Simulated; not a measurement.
Born–Oppenheimer molecular dynamics of C2H2SSi (6 atoms, charge 0, multiplicity 1). It goes on from the last frame of an earlier run, with new velocities.

Level of theory: RKS PBE-D4/def2-SVP.

```
ensemble             : NVT, Nosé–Hoover chain
time step            : 0.5 fs
steps asked          : 150
set temperature      : 200 K
thermostat           : time constant 50 fs, chain length 1
temperature schedule : 37 steps to 200 K, then 113 steps to 10 K
seed                 : 849024
```

Frames 2.5 fs apart, positions in Å.

Velocities at 10.0 fs (Å/ps):

```
C -3.86 0.88 1.43
C 1.25 -1.16 1.59
S 0.35 0.30 -0.80
Si 1.16 0.17 -0.96
H -0.73 -1.31 -2.34
H -11.53 -9.52 18.54
```

```xyz
6
Properties=species:S:1:pos:R:3 time_fs=10.0 energy_less_start_eV=0.055 T=95
C 0.031 0.109 -0.623
C 0.522 -1.075 -0.402
S 0.118 -0.590 1.270
Si -1.284 1.256 0.085
H 1.254 -1.833 -0.817
H -0.136 2.284 0.315
6
Properties=species:S:1:pos:R:3 time_fs=12.5 energy_less_start_eV=0.010 T=182
C 0.020 0.112 -0.621
C 0.529 -1.080 -0.401
S 0.118 -0.589 1.268
Si -1.280 1.256 0.083
H 1.226 -1.823 -0.810
H -0.169 2.263 0.367
6
Properties=species:S:1:pos:R:3 time_fs=15.0 energy_less_start_eV=0.020 T=164
C 0.008 0.114 -0.621
C 0.538 -1.083 -0.403
S 0.118 -0.588 1.269
Si -1.277 1.255 0.080
H 1.181 -1.825 -0.799
H -0.197 2.257 0.429
6
Properties=species:S:1:pos:R:3 time_fs=17.5 energy_less_start_eV=-0.030 T=261
C -0.002 0.111 -0.624
C 0.544 -1.076 -0.406
S 0.118 -0.586 1.271
Si -1.273 1.254 0.078
H 1.164 -1.884 -0.810
H -0.212 2.271 0.501
6
Properties=species:S:1:pos:R:3 time_fs=20.0 energy_less_start_eV=-0.011 T=228
C -0.008 0.103 -0.628
C 0.549 -1.065 -0.413
S 0.117 -0.584 1.275
Si -1.270 1.251 0.076
H 1.139 -1.948 -0.820
H -0.220 2.294 0.573
6
Properties=species:S:1:pos:R:3 time_fs=22.5 energy_less_start_eV=-0.028 T=261
C -0.012 0.094 -0.635
C 0.557 -1.057 -0.423
S 0.115 -0.582 1.280
Si -1.267 1.249 0.076
H 1.072 -1.958 -0.808
H -0.233 2.308 0.631
6
Properties=species:S:1:pos:R:3 time_fs=25.0 energy_less_start_eV=0.008 T=192
C -0.014 0.086 -0.643
C 0.567 -1.051 -0.434
S 0.113 -0.580 1.284
Si -1.264 1.247 0.077
H 0.993 -1.949 -0.792
H -0.259 2.302 0.667
6
Properties=species:S:1:pos:R:3 time_fs=27.5 energy_less_start_eV=0.003 T=201
C -0.014 0.082 -0.653
C 0.574 -1.044 -0.443
S 0.110 -0.577 1.290
Si -1.261 1.245 0.079
H 0.946 -1.994 -0.805
H -0.290 2.280 0.678
6
Properties=species:S:1:pos:R:3 time_fs=30.0 energy_less_start_eV=0.043 T=126
C -0.013 0.083 -0.664
C 0.581 -1.041 -0.449
S 0.107 -0.574 1.294
Si -1.259 1.243 0.082
H 0.916 -2.052 -0.830
H -0.310 2.260 0.669
6
Properties=species:S:1:pos:R:3 time_fs=32.5 energy_less_start_eV=0.023 T=165
C -0.011 0.090 -0.674
C 0.589 -1.048 -0.455
S 0.103 -0.571 1.298
Si -1.258 1.239 0.086
H 0.879 -2.050 -0.840
H -0.304 2.258 0.649
6
Properties=species:S:1:pos:R:3 time_fs=35.0 energy_less_start_eV=0.026 T=160
C -0.006 0.097 -0.684
C 0.594 -1.057 -0.460
S 0.099 -0.567 1.300
Si -1.258 1.234 0.091
H 0.847 -2.016 -0.843
H -0.271 2.279 0.621
6
Properties=species:S:1:pos:R:3 time_fs=37.5 energy_less_start_eV=-0.004 T=218
C 0.004 0.101 -0.692
C 0.594 -1.059 -0.461
S 0.095 -0.563 1.300
Si -1.258 1.228 0.097
H 0.844 -2.030 -0.867
H -0.227 2.307 0.578
```

Of the whole run (75 fs, mean temperature of the second half 222 K): The conserved energy stayed within 0.11 meV per atom of its start (net change -0.093 meV per atom), so the integration is sound. The schedule's set-point averaged 73 K over the second half and the system 222 K, so it lags behind the ramp. A run of 0.075 ps of so small a system gives no equilibrium averages.

The run took 4.5 min on 1 thread of Arm Neoverse V2 (shared host), peak memory 0.12 GiB.
